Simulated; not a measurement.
Consider the ligand exchange at a Zn–C bond: `[SiH3]C1N=[C]1[ZnH]` + CH₃OH → `C[O][ZnH]` + `[SiH3]C1C=N1`.

Gas-phase electronic energies from the program, PBE0-D4/def2-TZVP geometries. CCSD(T)/CBS is the MP2 limit (def2-TZVPP, def2-QZVPP) plus CCSD(T) − MP2 in def2-TZVPP, frozen cores. This one scheme is used for every species. DFT in def2-TZVPP. B3LYP here is the variant with VWN-RPA as its local correlation; programs differ in this. Scalar relativity is left out up to krypton.

```csv
level,ΔE (kcal/mol),difference from CCSD(T)/CBS
PBE-D4,-2.9,0.5
B3LYP-D4,-3.7,-0.3
B2PLYP,-4.1,-0.7
PBE0,-2.3,1.1
CCSD/def2-TZVPP,-2.7,0.7
HF/def2-QZVPP,-4.1,-0.7
MP2/def2-QZVPP,-3.2,0.2
SCS-MP2/def2-QZVPP,-3.8,-0.4
HF/CBS(def2),-4.2,-0.8
CCSD/CBS(def2),-3.6,-0.2
CCSD(T)/CBS,-3.4,0
```

Largest T1 diagnostic among the species: 0.017.

From PBE to PBE0 (25 % exact exchange), in def2-TZVPP and without D4, ΔE moves by +1.0 kcal/mol. In def2-TZVPP, CCSD(T) changes the Hartree–Fock value by +0.9 kcal/mol (the triples alone add +0.2 kcal/mol) and MP2 by +1.0 kcal/mol.

Wall-clock times of runs on species here (6 to 10 atoms): PBE-D4/def2-TZVPP single point (4 runs), 1.4 to 4.3 s each; CCSD(T)/def2-QZVPP single point, 87 s. They ran on 2 threads of AMD EPYC 7R13 or Arm Neoverse V2 (where recorded). Some hosts were shared with other jobs. The program was a development build.
